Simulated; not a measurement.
The numbers below are computed, except where a source is named.
The actinium ion Ac5+, 84 electrons, occupied as [Hg] 6p4 (the NIST ground configuration).

Code: a radial shooting solver on a logarithmic mesh with Libxc functionals. Model: Dirac Kohn-Sham, PBE, spin-unpolarised, spherical densities, point nucleus; open shells fill j = l - 1/2 first.

Energy parts (hartree):
| part | energy |
|---|---|
| total | -25781.1125 |
| kinetic | 31098.7116 |
| electron-nucleus | -65964.9904 |
| Hartree | 9534.1964 |
| exchange-correlation | -449.0301 |

Orbitals (lengths in bohr, moments of r in powers of bohr):
orbital  occ.  eigenvalue (hartree)   <1/r>      <r^2>  small-component weight
1s1/2       2             -3929.991   116.1  0.0002867                1.18e-01
2s1/2       2             -726.1715   29.12   0.004250                2.77e-02
2p1/2       2             -699.3609   29.01   0.002950                2.78e-02
2p3/2       4             -579.8717   21.93   0.004120                2.38e-02
3s1/2       2             -182.3878   10.62    0.02749                9.44e-03
3p1/2       2             -170.2533   10.52    0.02479                9.39e-03
3p3/2       4             -142.9670   8.649    0.03097                8.22e-03
3d3/2       4             -123.5887   8.552    0.02335                8.11e-03
3d5/2       6             -117.9628   8.163    0.02500                7.81e-03
4s1/2       2             -46.65656   4.541     0.1287                3.37e-03
4p1/2       2             -41.25390   4.427     0.1290                3.27e-03
4p3/2       4             -34.26355   3.785     0.1575                2.82e-03
4d3/2       4             -25.61065   3.601     0.1587                2.61e-03
4d5/2       6             -24.31537   3.464     0.1679                2.50e-03
4f5/2       6             -12.97772   3.181     0.1664                2.16e-03
4f7/2       8             -12.65141   3.129     0.1713                2.11e-03
5s1/2       2             -11.39268   1.984     0.5704                1.04e-03
5p1/2       2              -9.36081   1.870     0.6271                9.47e-04
5p3/2       4              -7.78940   1.636     0.7671                7.99e-04
5d3/2       4              -4.82931   1.409      1.004                6.16e-04
5d5/2       6              -4.60021   1.360      1.065                5.84e-04
6s1/2       2              -3.16229  0.8551      2.671                2.63e-04
6p1/2       2              -2.56129  0.7695      3.238                2.18e-04
6p3/2       2              -2.26662  0.6872      3.923                1.84e-04

The highest occupied level is 6p3/2 at -61.678 eV. The density falls to 0.001 e/bohr^3 at r = 3.36 bohr. For comparison, the ionisation energy in NIST's Atomic Spectra Database is 67 eV (theoretical). In exact Kohn-Sham theory the highest level is minus the ionisation energy, but local and semilocal functionals leave it too shallow, through self-interaction and a potential that decays too fast; potentials with the right tail come closer.

Beside tabulated values, note that spin-unpolarised runs miss the spin-polarisation part of the exchange energy of open shells.

Time and hardware: the calculation behind this took 0.16 s on one thread (processor not recorded).
